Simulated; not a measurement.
Reactions of H$_{3}$MgN (`[NH2][MgH]`).

Isolated molecules relaxed with PBE0-D4/def2-TZVP; ΔE leaves out vibrations. CBS: MP2 limit from def2 TZ/QZ plus the TZ coupled-cluster correction, frozen cores. This one scheme is used for every species. def2 core potentials past Kr. For Mg, Sn outer-core shells are correlated without core-valence functions, which leaves a few kJ/mol of doubt a bond. One conformer a species, not always the lowest.

Question: Order these by ΔE at CCSD(T)/CBS, lowest first. (Estimate.)
A. `[NH2][MgH]` + `F[Si]N([SiH3])[SiH3]` → `[MgH][N]([SiH3])[SiH3]` + `N[Si]F`
B. `[NH2][MgH]` + dimethylamine → `C[N](C)[MgH]` + NH₃
C. `[NH2][MgH]` + CH₃OH → `C[O][MgH]` + NH₃
D. `[NH2][MgH]` + `[SiH3]N([SiH3])[Si]S` → `[NH2][Mg][N]([SiH3])[SiH3]` + `[SiH]S`
E. `[NH2][MgH]` + `COC(O)S` → `C[O][Mg][NH2]` + `OCS`
F. `[NH2][MgH]` + `CC[O][SnH3]` → `C[CH2][Mg][NH2]` + `[OH][SnH3]`

Answer: E (-153.3 kJ/mol), C (-66.7 kJ/mol), F (-52.0 kJ/mol), A (-40.9 kJ/mol), D (-13.6 kJ/mol), B (+10.4 kJ/mol).

Largest T1 diagnostic: 0.016, for `[SiH]S`.

Wall times of runs on species here: PBE0-D4/def2-TZVP vibrational analysis (17 runs), 7.5 s to 7.4 min each. They ran on 2 to 4 threads of various AMD EPYC, Arm Neoverse and Intel Xeon processors (where recorded), plus one NVIDIA H100 GPU for one of the runs. Some shared hosts and GPUs; development build.
